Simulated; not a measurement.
`B1C=C[SiH2]1`, one more setting.

```yaml
crystal:
  periodic: [false, false, false]
  atoms:
    - {symbol: B, position_ang: [-0.745531, 0.876975, -0.461610]}
    - {symbol: C, position_ang: [0.757270, 0.739698, -0.652390]}
    - {symbol: C, position_ang: [0.972890, -0.184825, 0.327691]}
    - {symbol: Si, position_ang: [-0.746180, -0.944173, 0.361159]}
    - {symbol: H, position_ang: [-1.408589, 1.868568, -0.476259]}
    - {symbol: H, position_ang: [1.522528, 1.348619, -1.128531]}
    - {symbol: H, position_ang: [1.905809, -0.304574, 0.878651]}
    - {symbol: H, position_ang: [-0.828483, -2.122486, -0.540576]}
    - {symbol: H, position_ang: [-1.341114, -1.324202, 1.674765]}
basis:
  gaussian: {orbitals: def2-TZVPP}
hamiltonian: {xc: {name: r2SCAN0}, dispersion: d4}
```

```sh
$ dft run in.yaml --threads 2 --pin off --events-out ev --progress --plain --max-ram 4352MiB
```

Output, abridged:

```
Functional definition: r2SCAN0
1115 factors; their error is unknown
mean field evaluation 1: about -10699.9703 eV, gradient 4.8e1 eV
mean field evaluation 2: about -10696.4840 eV, gradient 5.8e1 eV
mean field evaluation 4: about -10705.6586 eV, gradient 2.6e0 eV
mean field evaluation 8: about -10705.6934 eV, gradient 4.2e-1 eV
mean field evaluation 16: about -10705.6937 eV, gradient 3.2e-5 eV
mean field -10705.69366532 eV, -393.4269856207 hartree, gradient 3.2e-5 eV, S^2 0.000000; 0 other end points of the search recorded, 0 dependent functions left out
reference -10705.69367592 eV, -393.4269860101 hartree; 18, 18 occupied and 187, 187 virtual orbitals, 1115 factors
Total energy: -10705.74435587 eV, -393.4288484642 hartree
```

It took 3.5 s on 2 threads of an Arm Neoverse V2 on a shared host, with 0.34 GiB of host memory at the peak.
